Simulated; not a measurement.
`C#C[Se][SiH3]` + `[OH][GeH3]` → `[SiH3][O][GeH3]` + `C#C[SeH]`  (ligand exchange at the Si–Se bond)

Computed with an electronic-structure code on PBE0-D4/def2-TZVP structures; ΔE is electronic, products minus reactants. CBS: MP2 limit from def2 TZ/QZ plus the TZ coupled-cluster correction, frozen cores. DFT in def2-TZVPP. B3LYP here is the variant with VWN-RPA as its local correlation; programs differ in this. HSE06 is defined as in plane-wave codes. For Ge, Se outer-core shells are correlated without core-valence functions, which leaves a few kJ/mol of doubt a bond. Scalar relativity is left out up to krypton. Each species was taken in one conformer, which may not be the lowest.

```csv
level,ΔE (kJ/mol),difference from CCSD(T)/CBS
LDA (SPW92),-26.9,9.5
PBE-D4,-21.9,14.5
B97M-V,-42.7,-6.3
PBE0-D4,-26.7,9.7
B3LYP-D4,-39.3,-2.9
r2SCAN0-D4,-35.3,1.1
HSE06-D4,-26.3,10.1
BHLYP-D4,-45.9,-9.5
CAM-B3LYP-D4,-46.3,-9.9
ωB97X-V,-39.0,-2.6
ωB97M-V,-38.2,-1.8
B2PLYP,-41.5,-5.1
PBE-QIDH,-33.5,2.9
PBE,-23.2,13.2
revPBE,-22.3,14.1
BLYP,-38.4,-2.0
r2SCAN,-34.4,2.0
PBE0,-27.8,8.6
B3LYP,-41.4,-5.0
r2SCANh,-34.9,1.5
r2SCAN0,-35.6,0.8
HSE06,-27.4,9.0
BHLYP,-48.3,-11.9
CAM-B3LYP,-47.5,-11.1
LC-ωPBE,-35.8,0.6
RPA@PBE/def2-TZVPP,-44.2,-7.8
HF/def2-SVP,-54.9,-18.5
MP2/def2-SVP,-40.0,-3.6
CCSD/def2-SVP,-45.4,-9.0
CCSD(T)/def2-SVP,-43.3,-6.9
HF/def2-TZVPP,-57.9,-21.5
MP2/def2-TZVPP,-36.6,-0.2
SCS-MP2/def2-TZVPP,-43.3,-6.9
CCSD/def2-TZVPP,-44.0,-7.6
HF/def2-QZVPP,-59.9,-23.5
MP2/def2-QZVPP,-34.8,1.6
SCS-MP2/def2-QZVPP,-41.7,-5.3
HF/CBS(def2),-60.1,-23.7
MP2/CBS(def2),-32.3,4.1
CCSD/CBS(def2),-39.8,-3.4
CCSD(T)/CBS,-36.4,0
```

Largest T1 diagnostic among the species: 0.012.

At CCSD(T), def2-SVP lies −6.9 kJ/mol from the extrapolated value and def2-TZVPP −4.3 kJ/mol. Leaving LDA and LC-ωPBE aside and taking each functional with its dispersion term where it has one, the values, not all of them listed here, spread over 25.0 kJ/mol, from CAM-B3LYP-D4 to revPBE-D4. LDA lies −3.7 kJ/mol from PBE without D4. From BLYP to BHLYP (50 % exact exchange), in def2-TZVPP and without D4, ΔE moves by −9.9 kJ/mol.

CCSD(T)/CBS has its own doubt, a few kJ/mol and more with outer-core shells, so smaller differences from it don't rank the levels.

Wall times of runs on species here (5 to 9 atoms): revPBE-D4/def2-TZVPP single point (4 runs), 0.35 to 2.3 s each on 2 to 4 threads; PBE0-D4/def2-TZVPP single point (4 runs), 0.4 to 3.4 s each on 2 to 4 threads; HSE06-D4/def2-TZVPP single point, 2.2 s on 2 threads; wB97X-V/def2-TZVPP single point (4 runs), 1 to 9.5 s each on 2 to 4 threads; MP2/def2-QZVPP single point (3 runs), 8 to 21 s each on 2 threads; PBE0-D4/def2-TZVP vibrational analysis (4 runs), 11 s to 2.3 min each on 2 to 4 threads. They ran on various AMD EPYC, Arm Neoverse and Intel Xeon processors (where recorded). Some hosts were shared with other jobs. The program was a development build.
